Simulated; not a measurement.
Valence configurations of Th II (all share [Rn]). All-electron calculation, Dirac Kohn-Sham, PBEsol, spin-unpolarised, spherical densities, finite nucleus; open shells fill j = l - 1/2 first; Fermi nuclear charge, rms radius 5.7848 fm. Program: a radial shooting solver on a logarithmic mesh with Libxc functionals. Energies are relative to 6d1 7s2; eigenvalues in eV.

valence          E (eV)  e(5f5/2)  e(6d3/2)  e(7p1/2)  e(7s1/2)
5f1 7s2          -0.509    -8.434         -         -    -9.558
6d1 7s2           0.000         -    -9.851         -   -10.079
5f1 6d1 7s1       0.340    -7.109    -7.933         -    -8.892
6d2 7s1           0.370         -    -8.888         -    -9.395
5f1.5 6d1 7p0.5   2.990    -5.793    -7.421    -5.677         -
5f2 6d1           3.247    -3.952    -6.359         -         -
5f1 6d1 7p1       3.419    -7.986    -8.604    -6.332         -
6d1 7s1 7p1       3.444         -   -10.511    -7.114   -10.577
6d2 7p1           3.655         -    -9.568    -6.619         -
6d1 7p2           6.926         -   -11.137    -7.531         -

NIST lists [Rn] 6d1 7s2 as the ground configuration; this level of theory puts 5f1 7s2 lower, by 0.509 eV. The energies are those of spherical spin-averaged densities, not of single terms.

Time and hardware: 10 timed runs behind this needed 0.19 to 0.22 s of wall time each (median 0.2 s), on one thread (processor not recorded).
